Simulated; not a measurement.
The same ligand exchange along the group Mg, Zn, Cd.

Gas-phase electronic energies from the program, PBE0-D4/def2-TZVP geometries. CCSD(T)/CBS is the MP2 limit (def2-TZVPP, def2-QZVPP) plus CCSD(T) − MP2 in def2-TZVPP, frozen cores. This one scheme is used for every species. DFT in def2-TZVPP. def2 core potentials past Kr. For Cd, Mg outer-core shells are correlated without core-valence functions, which leaves a few kJ/mol of doubt a bond. Scalar relativity is left out up to krypton. Each species was taken in one conformer, which may not be the lowest.

| reaction | CCSD(T)/CBS(def2) (kcal/mol) |
| --- | --- |
| `[OH][Mg][O][SiH3]` + NH₃ → `[NH2][Mg][O][SiH3]` + H₂O | 14.5 |
| `[OH][Zn][O][SiH3]` + NH₃ → `[NH2][Zn][O][SiH3]` + H₂O | 4.5 |
| `[OH][Cd][O][SiH3]` + NH₃ → `[NH2][Cd][O][SiH3]` + H₂O | ? |

Problem. Fill in the missing values. (Best estimate.)

Solution. The program gave: `[OH][Cd][O][SiH3]` + NH₃ → `[NH2][Cd][O][SiH3]` + H₂O: +2.2 kcal/mol.

Largest T1 diagnostic: 0.016, for `[OH][Zn][O][SiH3]`.

Wall-clock times of runs on species here: CCSD(T)/def2-TZVPP single point (6 runs), 0.3 s to 3.5 min each. They ran on 2 to 4 threads of various AMD EPYC, Arm Neoverse and Intel Xeon processors (where recorded). Some shared hosts; development build.
